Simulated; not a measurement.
Steps of a relaxation of `C[CH2][SbH][SH]` with RKS PBE-D4/def2-SVP.

```sh
$ dft run in.yaml --threads 4 --pin off --events-out ev --progress --plain --max-ram 10444MiB
```

```yaml
crystal:
  periodic: [false, false, false]
  atoms:
    - {symbol: C, position_ang: [0.518900, 1.636700, 0.177700]}
    - {symbol: C, position_ang: [-0.235800, 0.485800, -0.461500]}
    - {symbol: Sb, position_ang: [-0.561400, -1.064900, 1.005800]}
    - {symbol: S, position_ang: [-1.039200, -2.690200, -0.716100]}
    - {symbol: H, position_ang: [-0.141900, 2.083400, 0.977800]}
    - {symbol: H, position_ang: [0.617100, 2.489200, -0.599900]}
    - {symbol: H, position_ang: [1.488000, 1.375500, 0.564900]}
    - {symbol: H, position_ang: [0.421900, 0.103600, -1.299400]}
    - {symbol: H, position_ang: [-1.216300, 0.818400, -0.816700]}
    - {symbol: H, position_ang: [1.174100, -1.516900, 0.988800]}
    - {symbol: H, position_ang: [-0.960000, -3.777700, 0.199200]}
basis:
  gaussian: {orbitals: def2-SVP}
hamiltonian: {xc: pbe, dispersion: d4}
relax: {f_tol: 0.03, max_steps: 200}
```

Positions (Å) and forces (eV/Å) along the path, 11 of 13 steps:

```xyz
11
step=1 energy=-19548.4067 eV
C     0.519    1.637    0.178   -1.959    2.035   -0.834
C    -0.236    0.486   -0.462    1.404   -0.078   -0.608
Sb   -0.561   -1.065    1.006    0.712   -0.249    0.670
S    -1.039   -2.690   -0.716   -0.224   -1.601    0.275
H    -0.142    2.083    0.978    0.681   -0.113   -0.095
H     0.617    2.489   -0.600    0.196   -0.899    0.893
H     1.488    1.375    0.565    0.961   -0.216    0.422
H     0.422    0.104   -1.299   -0.861   -0.117    0.325
H    -1.216    0.818   -0.817   -0.322    0.009   -0.369
H     1.174   -1.517    0.989   -0.431    0.310    0.195
H    -0.960   -3.778    0.199   -0.156    0.919   -0.876
11
step=2 energy=-19548.6380 eV
C     0.509    1.711    0.167   -0.566    0.409   -0.221
C    -0.207    0.508   -0.452    0.345   -0.193   -0.230
Sb   -0.489   -1.153    0.982   -0.537    0.110    0.237
S    -1.121   -2.836   -0.769    0.303   -0.179    0.338
H    -0.082    2.156    1.007    0.213   -0.157   -0.146
H     0.631    2.535   -0.589    0.011   -0.335    0.244
H     1.508    1.449    0.541    0.323   -0.041    0.146
H     0.370    0.060   -1.299   -0.211    0.224    0.179
H    -1.212    0.790   -0.817   -0.101   -0.058   -0.086
H     1.218   -1.388    1.128    0.300   -0.144   -0.189
H    -1.061   -3.890    0.123   -0.081    0.364   -0.273
11
step=3 energy=-19548.6892 eV
C     0.499    1.694    0.166   -0.170    0.107   -0.129
C    -0.210    0.492   -0.461    0.021    0.023    0.088
Sb   -0.509   -1.125    1.024   -0.057   -0.002   -0.169
S    -1.046   -2.788   -0.766    0.130   -0.067    0.272
H    -0.079    2.130    1.011    0.062   -0.068   -0.036
H     0.627    2.512   -0.579    0.022   -0.068    0.047
H     1.507    1.432    0.542    0.073   -0.011    0.037
H     0.358    0.061   -1.313   -0.047    0.012    0.106
H    -1.221    0.762   -0.826   -0.024   -0.003   -0.034
H     1.213   -1.399    1.095    0.059   -0.047   -0.022
H    -1.075   -3.828    0.128   -0.070    0.125   -0.159
11
step=4 energy=-19548.7082 eV
C     0.484    1.706    0.168   -0.049    0.002   -0.028
C    -0.201    0.489   -0.454   -0.053    0.008    0.024
Sb   -0.461   -1.135    1.025    0.014   -0.015    0.027
S    -0.964   -2.804   -0.740    0.045   -0.016   -0.118
H    -0.100    2.133    1.011    0.024   -0.028   -0.015
H     0.609    2.519   -0.579    0.006   -0.012    0.000
H     1.495    1.458    0.551    0.014    0.008    0.012
H     0.384    0.064   -1.294   -0.016    0.003    0.008
H    -1.214    0.733   -0.834    0.015   -0.005   -0.002
H     1.265   -1.392    1.050    0.045   -0.007    0.033
H    -1.231   -3.829    0.117   -0.044    0.060    0.058
11
step=5 energy=-19548.7275 eV
C     0.468    1.705    0.165    0.023   -0.016    0.003
C    -0.198    0.475   -0.447    0.036    0.025    0.035
Sb   -0.400   -1.167    1.018   -0.011   -0.012   -0.031
S    -0.855   -2.837   -0.763   -0.009   -0.090    0.146
H    -0.121    2.119    1.010    0.000    0.020    0.009
H     0.578    2.518   -0.583   -0.009    0.010   -0.005
H     1.485    1.479    0.550   -0.007    0.000   -0.008
H     0.389    0.061   -1.290   -0.013    0.018   -0.032
H    -1.217    0.703   -0.822    0.000   -0.057    0.015
H     1.335   -1.384    1.062   -0.018    0.019   -0.013
H    -1.399   -3.729    0.120    0.007    0.083   -0.119
11
step=6 energy=-19548.7439 eV
C     0.465    1.701    0.163   -0.019    0.008   -0.020
C    -0.199    0.463   -0.435    0.004    0.009   -0.002
Sb   -0.368   -1.190    1.024   -0.032    0.045   -0.002
S    -0.709   -2.904   -0.731   -0.008   -0.064    0.045
H    -0.109    2.114    1.019    0.000   -0.007    0.004
H     0.549    2.514   -0.590   -0.001   -0.005    0.007
H     1.491    1.485    0.525    0.007    0.002   -0.004
H     0.370    0.062   -1.298   -0.005    0.002    0.011
H    -1.231    0.667   -0.787    0.000    0.008    0.011
H     1.365   -1.339    1.081    0.051   -0.021    0.002
H    -1.559   -3.631    0.051    0.003    0.025   -0.053
11
step=8 energy=-19548.7116 eV rejected
C     0.454    1.698    0.152    0.025    0.005    0.038
C    -0.205    0.447   -0.423    0.002    0.010   -0.046
Sb   -0.322   -1.206    1.042    0.083   -0.033   -0.002
S    -0.498   -3.045   -0.623   -1.200   -0.285    0.570
H    -0.092    2.089    1.037    0.013    0.013   -0.010
H     0.488    2.518   -0.597   -0.015   -0.011    0.014
H     1.501    1.504    0.468   -0.018    0.005   -0.006
H     0.343    0.050   -1.301   -0.018   -0.008   -0.002
H    -1.250    0.640   -0.742    0.009   -0.004   -0.014
H     1.417   -1.322    1.114   -0.051    0.001   -0.010
H    -1.770   -3.429   -0.106    1.171    0.307   -0.532
11
step=9 energy=-19548.7532 eV
C     0.461    1.703    0.156    0.003   -0.002    0.010
C    -0.202    0.459   -0.429    0.006   -0.004   -0.018
Sb   -0.347   -1.192    1.037    0.003   -0.020    0.014
S    -0.597   -2.980   -0.663   -0.010   -0.035    0.006
H    -0.096    2.105    1.029    0.003    0.003    0.001
H     0.518    2.520   -0.595   -0.007   -0.002    0.003
H     1.499    1.499    0.492    0.001    0.002   -0.002
H     0.354    0.058   -1.299   -0.009    0.000    0.000
H    -1.241    0.659   -0.762   -0.001   -0.002   -0.003
H     1.388   -1.339    1.097   -0.012    0.008   -0.003
H    -1.671   -3.548   -0.042    0.024    0.053   -0.009
11
step=10 energy=-19548.7563 eV
C     0.456    1.695    0.157    0.000    0.027   -0.043
C    -0.205    0.453   -0.435   -0.003   -0.028    0.065
Sb   -0.334   -1.193    1.042    0.024    0.031    0.009
S    -0.544   -3.017   -0.618   -0.039   -0.059   -0.005
H    -0.094    2.086    1.038    0.000   -0.006   -0.001
H     0.499    2.519   -0.587    0.005    0.006    0.012
H     1.499    1.494    0.480   -0.005    0.001   -0.003
H     0.347    0.052   -1.308    0.002    0.002   -0.004
H    -1.247    0.650   -0.762    0.003    0.003   -0.003
H     1.402   -1.328    1.096   -0.018    0.006    0.001
H    -1.714   -3.468   -0.083    0.029    0.018   -0.027
11
step=11 energy=-19548.7579 eV
C     0.456    1.695    0.151   -0.007   -0.005    0.003
C    -0.209    0.447   -0.423    0.002   -0.003   -0.008
Sb   -0.326   -1.198    1.057    0.002   -0.005   -0.007
S    -0.508   -3.049   -0.586    0.013    0.016    0.005
H    -0.084    2.090    1.038    0.003    0.000    0.000
H     0.486    2.517   -0.597   -0.002    0.000   -0.003
H     1.504    1.500    0.461    0.000    0.001   -0.001
H     0.335    0.042   -1.299   -0.007   -0.001    0.006
H    -1.254    0.642   -0.742    0.005    0.000    0.001
H     1.409   -1.323    1.106   -0.006   -0.009    0.000
H    -1.743   -3.420   -0.146   -0.004    0.006    0.002
11
step=13 energy=-19548.7581 eV
C     0.455    1.694    0.148   -0.004   -0.003    0.001
C    -0.212    0.443   -0.418    0.012    0.008   -0.001
Sb   -0.323   -1.197    1.065   -0.012   -0.004   -0.003
S    -0.495   -3.047   -0.579   -0.019   -0.010    0.005
H    -0.079    2.090    1.038    0.002    0.000   -0.001
H     0.480    2.514   -0.602   -0.002    0.000   -0.002
H     1.505    1.500    0.452   -0.001    0.000   -0.001
H     0.328    0.034   -1.295   -0.005   -0.001    0.005
H    -1.257    0.638   -0.735    0.001   -0.003    0.003
H     1.410   -1.326    1.115    0.002   -0.002   -0.002
H    -1.747   -3.401   -0.169    0.025    0.014   -0.004
```

Hardware: 4 threads of an Arm Neoverse V1 on a shared host. Wall time 16 s, peak host memory 0.15 GiB.
